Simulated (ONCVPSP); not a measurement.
LDA (Perdew-Wang 92) ONCV dataset for nitrogen (N), scalar-relativistic all-electron reference.

Input for ONCVPSP 4.0.1:

```
# ATOM AND REFERENCE CONFIGURATION
# atsym  z   nc   nv     iexc    psfile
  N 7.00    1    1  -001012      upf
#
#   n    l    f
    1    0    2.00
    2    0    2.00
#
# PSEUDOPOTENTIAL AND OPTIMIZATION
# lmax
    1
#
#   l,   rc,      ep,       ncon, nbas, qcut
    0    0.65    0.00    5   10   11.10
    1    0.50    0.34    4    8   13.20
#
# LOCAL POTENTIAL
# lloc, lpopt,  rc(5),   dvloc0
    4    1    0.45    3.00
#
# VANDERBILT-KLEINMAN-BYLANDER PROJECTORs
# l, nproj, debl
    0    2    2.80
    1    3    3.50
#
# MODEL CORE CHARGE
# icmod, fcfact, rcfact
    0    0.00    0.00
#
# LOG DERIVATIVE ANALYSIS
# epsh1, epsh2, depsh
   -4.00    5.00    0.02
#
# OUTPUT GRID
# rlmax, drl
    6.00    0.01
#
# TEST CONFIGURATIONS
# ncnf
    4
# nvcnf
#   n    l    f
    2
    2    0    2.00
    2    1    3.00
#
    2
    2    0    2.00
    2    1    2.00
#
    2
    2    0    2.00
    2    1    1.00
#
    2
    2    0    2.00
    2    1    2.50
#
```

Command:

```bash
oncvpsp.x < N.dat > N.out
```

The program printed (shortened: citation, most of the input echo, consistency checks and plot data are left out):

```
ONCVPSP  (Optimized Norm-Conservinng Vanderbilt PSeudopotential)
scalar-relativistic version 4.0.1

#   n    l    f        energy (Ha)
    1    0    2.00    -1.6447326E+01
    2    0    2.00    -2.4913900E+00

Reference configufation results
  iterations    23
  all-electron total energy (Ha)   -5.07517974D+01

Begin loop to  construct optimized pseudo wave functions
and semi-local pseudopoentials for all angular momenta

   Wellstate for l =  0  n =  4
     eigenvalue =   0.3086
     asymptotic potential =   0.8086
     half-point radius =  2.3580

Calculating optimized projector #   1

 for l=   0

    Fraction of norm inside rc  0.129359
    Optimizing pswf for qcut=  11.12 a_B^-1,  ecut=  61.79 Ha

optimize: ERROR ps0norm > uunorm, code will stop
```

The run stopped because the continuity conditions at rc already need more norm inside rc than the all-electron wave has, so norm conservation cannot be met.

The run took about 0.29 s on one core of a shared server CPU.
